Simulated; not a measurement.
Reaction (formal exchange of groups at a C–C bond): `C[CH](C)[AlH][SH]` + `CSS[SiH3]` → `C[SiH2]SSC` + `C[CH2][AlH][SH]`

Computed with an electronic-structure code on PBE0-D4/def2-TZVP structures; ΔE is electronic, products minus reactants. CCSD(T)/CBS adds triple-zeta CCSD(T) − MP2 to the extrapolated MP2 energy (def2 sets, frozen cores). Functionals use def2-TZVPP. B3LYP here is the variant with VWN-RPA as its local correlation; programs differ in this. HSE06 is defined as in plane-wave codes. Each species was taken in one conformer, which may not be the lowest.

| level | ΔE (kJ/mol) | difference from CCSD(T)/CBS |
| --- | --- | --- |
| revPBE-D4 | -56.7 | 1.4 |
| BLYP-D4 | -58.0 | 0.1 |
| B3LYP-D4 | -59.1 | -1.0 |
| ωB97X-V | -57.5 | 0.6 |
| PBE-QIDH | -59.0 | -0.9 |
| B3LYP | -59.3 | -1.2 |
| HSE06 | -59.5 | -1.4 |
| LC-ωPBE | -61.0 | -2.9 |
| CCSD(T)/def2-TZVPP | -55.8 | 2.3 |
| CCSD/CBS(def2) | -58.3 | -0.2 |
| CCSD(T)/CBS | -58.1 | 0 |

Largest T1 diagnostic among the species: 0.012.

Leaving LDA and LC-ωPBE aside and taking each functional with its dispersion term where it has one, the values, not all of them listed here, spread over 6.1 kJ/mol, from B97M-V to revPBE-D4. At CCSD(T), def2-SVP lies +14.5 kJ/mol from the extrapolated value and def2-TZVPP +2.3 kJ/mol.

CCSD(T)/CBS has its own doubt, a few kJ/mol and more with outer-core shells, so smaller differences from it don't rank the levels.

Wall times of runs on species here (10 to 14 atoms): revPBE-D4/def2-TZVPP single point (4 runs), 3.1 to 8 s each on 2 to 4 threads, plus one NVIDIA H100 GPU for one of the runs; PBE0-D4/def2-TZVP vibrational analysis (4 runs), 88 s to 6.4 min each on 2 to 4 threads, plus one NVIDIA H100 GPU for one of the runs. They ran on AMD EPYC 7R13 or Arm Neoverse V1 (where recorded). Some hosts and some GPUs were shared with other jobs. The program was a development build.
